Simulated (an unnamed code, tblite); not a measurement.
Ligand exchange: SCl2O2 + GaF → SClO2F + GaCl

Species: SCl2O2 (sulfuryl chloride) `O=S(=O)(Cl)Cl`, singlet; GaF, singlet; SClO2F (sulfuryl chloride fluoride) `O=S(=O)(F)Cl`, singlet; GaCl, singlet. The partners trade Cl for F: S–Cl and Ga–F bonds give way to S–F and Ga–Cl.

Shapes, held fixed at every level: PBE0-D4/def2-TZVP. Programs: unnamed code, tblite 0.8.0. The zero-point and thermal change to 298 K, harmonic and unscaled (PBE0-D4/def2-TZVP), is +2.0 kJ/mol.

```csv
level,kind,ΔH(298 K) (kJ/mol),less CCSD(T)/def2-TZVPP,core time (sum over the molecules)
GFN1-xTB,semi-empirical,-1.3,+42.9,–
SPW92/def2-TZVPP,LDA,-35.8,+8.4,12 s
r2SCAN-D4/def2-TZVPP,meta-GGA,-38.8,+5.4,33 s
B3LYP/6-31G* (spherical functions),global hybrid,-51.1,-6.9,22 s
wB97X-V/def2-TZVPP,range-separated hybrid,-44.9,-0.7,44 s
MP2/def2-SVP,perturbation theory,-31.7,+12.5,–
CCSD(T)/def2-SVP,coupled cluster or CI,-34.7,+9.5,11 s
CCSD(T)/def2-TZVPP,coupled cluster or CI,-44.2,0.0,2.3 min
```

The highest level, CCSD(T)/def2-TZVPP, gives ΔH(298 K) = -44.2 kJ/mol; the levels span -51.1 to -1.3. The column of differences is taken from that level and isn't an error. No measured value is set beside it here. Relativity is left out for Ga. Outer-core shells of Ga are correlated in most correlated rows, in sets that cover them unevenly. Core time is wall time times threads, on shared x86 and Arm servers, and rough.

Run times: on 1 to 4 threads of various AMD EPYC, Arm Neoverse and Intel Xeon processors (where recorded). Some hosts were shared with other jobs. The unnamed code was a development build.
